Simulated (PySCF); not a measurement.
## The 46-electron isoelectronic series, spin-free X2C

Calculated with PySCF 2.14 from differences of total energies of unrestricted determinants, without spin-orbit coupling. Each ion has its own even-tempered basis scaled to its charge (22s16p11d5f4g for the first); frozen: nothing. Ionisation energies in eV.

```csv
ion,configuration,UHF,"NIST (with spin-orbit, Breit and QED)"
Xe⁸⁺,[Kr] 4d10 (1S),178.86,179.84 ± 0.12
Tb¹⁹⁺,[Kr] 4d10 (1S),617.04,613 ± 4 (t)
Hf²⁶⁺,[Kr] 4d10 (1S),1008.1,1002 ± 4 (t)
Os³⁰⁺,[Kr] 4d10 (1S),1270.2,1262 ± 4 (t)
Pt³²⁺,[Kr] 4d10 (1S),1411.8,1402 ± 4 (t)
Pb³⁶⁺,[Kr] 4d10 (1S),1715.9,1704 ± 5 (t)
Po³⁸⁺,[Kr] 4d10 (1S),1878.7,1865 ± 4 (t)
Rn⁴⁰⁺,[Kr] 4d10 (1S),2048.6,2033 ± 4 (t)
Ra⁴²⁺,[Kr] 4d10 (1S),2225.6,2208 ± 4 (t)
Ac⁴³⁺,[Kr] 4d10 (1S),2316.8,2298 ± 4 (t)
```

Each ion has its own basis, so a series isn't perfectly smooth.

NIST values marked (s) are semi-empirical, (t) theoretical. Open shells are high-spin determinants of the terms that Hund's rules give.

Spin-orbit coupling of the open shells is absent from the calculated values and included in NIST's; it grows fast with Z.
